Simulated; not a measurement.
`B[SiH](C)C` → `CB(C)[SiH3]`  (isomerisation)

Program: an electronic-structure code. Geometries: PBE0-D4/def2-TZVP. ΔE: electronic, gas phase. CCSD(T)/CBS is the MP2 limit (def2-TZVPP, def2-QZVPP) plus CCSD(T) − MP2 in def2-TZVPP, frozen cores. DFT in def2-TZVPP. B3LYP here is the variant with VWN-RPA as its local correlation; programs differ in this.

Is it downhill or uphill in electronic energy at CCSD(T)/CBS, and by how much? (Estimate.)

The program gave: Downhill: ΔE = -24.4 kJ/mol.

What do these levels give: PBE-D4, r2SCAN-D4, B3LYP-D4, ωB97X-V, PBE, PBE0, HF/def2-TZVPP, SCS-MP2/def2-TZVPP, HF/def2-QZVPP, MP2/def2-QZVPP, MP2/CBS(def2), CCSD/CBS(def2)? (Estimate.)

Computed: PBE-D4 -35.5, r2SCAN-D4 -31.5, B3LYP-D4 -29.8, ωB97X-V -26.7, PBE -35.6, PBE0 -32.0, HF/def2-TZVPP -20.0, SCS-MP2/def2-TZVPP -22.0, HF/def2-QZVPP -19.6, MP2/def2-QZVPP -23.0, MP2/CBS(def2) -22.7, CCSD/CBS(def2) -23.3 kJ/mol.

Largest T1 diagnostic among the species: 0.011.

From PBE to PBE0 (25 % exact exchange), in def2-TZVPP and without D4, ΔE moves by +3.6 kJ/mol. In def2-TZVPP, CCSD(T) changes the Hartree–Fock value by −5.3 kJ/mol (the triples alone add −1.1 kJ/mol) and MP2 changes it by −3.7 kJ/mol.

Wall-clock times of runs on species here (13 atoms): PBE-D4/def2-TZVPP single point (2 runs), 1.7 to 1.9 s each; PBE0-D4/def2-TZVP vibrational analysis, 1.8 min. They ran on 4 threads of Arm Neoverse V2 or Intel Xeon Platinum 8375C. The hosts were shared, so the times are rough. The program was a development build.
